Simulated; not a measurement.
Reaction (ligand exchange at the Sc–O bond): `C[O][Sc]([Cl])[O][SiH3]` + silanol → `[SiH3][O][Sc]([Cl])[O][SiH3]` + CH₃OH

Computed with an electronic-structure code on PBE0-D4/def2-TZVP structures; ΔE is electronic, products minus reactants. CBS: MP2 limit from def2 TZ/QZ plus the TZ coupled-cluster correction, frozen cores. This one scheme is used for every species. DFT in def2-TZVPP. B3LYP here is the variant with VWN-RPA as its local correlation; programs differ in this. HSE06 is defined as in plane-wave codes. For Sc outer-core shells are correlated without core-valence functions, which leaves a few kJ/mol of doubt a bond. Scalar relativity is left out up to krypton. Each species was taken in one conformer, which may not be the lowest.

```tsv
level	ΔE (kcal/mol)	difference from CCSD(T)/CBS
LDA (SPW92)	-1.1	2.9
revPBE-D4	-2.8	1.2
BLYP-D4	-2.7	1.3
r2SCAN-D4	-2.9	1.1
B97M-V	-3.2	0.8
B3LYP-D4	-3.3	0.7
r2SCAN0-D4	-3.5	0.5
HSE06-D4	-3.3	0.7
BHLYP-D4	-4.3	-0.3
CAM-B3LYP-D4	-3.2	0.8
ωB97X-V	-3.4	0.6
ωB97M-V	-3.4	0.6
B2PLYP	-3.0	1.0
PBE-QIDH	-3.5	0.5
PBE	-2.2	1.8
revPBE	-2.5	1.5
BLYP	-2.3	1.7
r2SCAN	-2.8	1.2
PBE0	-3.1	0.9
B3LYP	-2.9	1.1
r2SCANh	-3.1	0.9
r2SCAN0	-3.4	0.6
HSE06	-3.0	1.0
BHLYP	-3.8	0.2
CAM-B3LYP	-2.9	1.1
LC-ωPBE	-3.0	1.0
RPA@PBE/def2-TZVPP	-3.8	0.2
HF/def2-SVP	-5.2	-1.2
CCSD/def2-SVP	-4.1	-0.1
HF/def2-TZVPP	-5.3	-1.3
MP2/def2-TZVPP	-3.4	0.6
SCS-MP2/def2-TZVPP	-3.8	0.2
CCSD/def2-TZVPP	-4.2	-0.2
CCSD(T)/def2-TZVPP	-3.8	0.2
HF/def2-QZVPP	-5.5	-1.5
MP2/def2-QZVPP	-3.6	0.4
SCS-MP2/def2-QZVPP	-4.0	0.0
HF/CBS(def2)	-5.5	-1.5
MP2/CBS(def2)	-3.6	0.4
CCSD/CBS(def2)	-4.4	-0.4
CCSD(T)/CBS	-4.0	0
```

Largest T1 diagnostic among the species: 0.015.

From PBE to PBE0 (25 % exact exchange), in def2-TZVPP and without D4, ΔE moves by −0.9 kcal/mol. Leaving LDA and LC-ωPBE aside and taking each functional with its dispersion term where it has one, the values, not all of them listed here, spread over 1.9 kcal/mol, from BHLYP-D4 to PBE-D4. LDA lies +1.1 kcal/mol from PBE without D4.

CCSD(T)/CBS has its own doubt, a few kJ/mol and more with outer-core shells, so smaller differences from it don't rank the levels.

Wall-clock times of runs on species here (6 to 12 atoms): CCSD(T)/def2-SVP single point (4 runs), 0.4 to 17 s each on 2 threads, plus one NVIDIA H100 GPU for 2 of the runs; BLYP-D4/def2-TZVPP single point (4 runs), 0.9 to 21 s each on 2 threads, plus one NVIDIA H100 GPU for 2 of the runs; PBE-D4/def2-TZVPP single point (4 runs), 1.1 to 20 s each on 2 threads, plus one NVIDIA H100 GPU for 2 of the runs; CCSD(T)/def2-QZVPP single point, 87 s on 2 threads. The processor was AMD EPYC 7R13 (where recorded). Some hosts and some GPUs were shared, and the program was a development build.
